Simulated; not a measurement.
CH$_{7}$AlGeO, SMILES `[OH][AlH][CH2][GeH3]`. The species carries charge 0 and has multiplicity 1. The structure was optimised at the PBE0-D4/def2-TZVP level. It is one conformer, not always the lowest.

```xyz
11

O     0.916    2.211    0.938
Al    0.092    1.481   -0.355
C    -0.932   -0.110    0.056
Ge    0.116   -1.762    0.000
H     1.465    2.987    0.837
H     0.216    2.101   -1.809
H    -1.362   -0.038    1.059
H    -1.753   -0.226   -0.658
H     0.848   -1.882   -1.354
H     1.175   -1.758    1.116
H    -0.780   -3.004    0.170
```

**Question.** What is the dipole moment at B3LYP/def2-TZVPP? (An estimate is asked.)

**Answer.** The program gave: 1.08 D, with components (-0.37, 0.94, -0.36) D in this frame, pointing from negative to positive charge.

**Question.** And with PBE, r2SCAN, ωB97M-V? (Best estimate.)

**Answer.** Computed: PBE 1.00 D, r2SCAN 1.05 D, ωB97M-V 1.05 D.

**Question.** Give the Mulliken charges with B3LYP, PBE, r2SCAN in def2-TZVPP. (Best estimate.)

**Answer.** Computed: 
```tsv
atom	B3LYP	PBE	r2SCAN
O1	-0.41	-0.37	-0.44
Al2	0.55	0.46	0.60
C3	-0.42	-0.38	-0.42
Ge4	0.10	0.07	0.11
H5	0.17	0.17	0.19
H6	-0.15	-0.13	-0.16
H7	0.11	0.12	0.10
H8	0.11	0.11	0.10
H9	-0.02	-0.02	-0.03
H10	-0.01	-0.01	-0.02
H11	-0.02	-0.02	-0.03
```

B3LYP here is the variant with VWN-RPA as its local correlation; programs differ in this.

Wall times of runs on this molecule (11 atoms): PBE0-D4/def2-TZVPP single point, 3.2 s; B97M-V/def2-TZVPP single point, 9 s; wB97M-V/def2-TZVPP single point, 12 s; PBE0-D4/def2-TZVP vibrational analysis, 2.1 min; PBE0-D4/def2-TZVP relaxation, 2.3 min. They ran on 4 threads of Arm Neoverse V2. The hosts were shared, and the program was a development build.
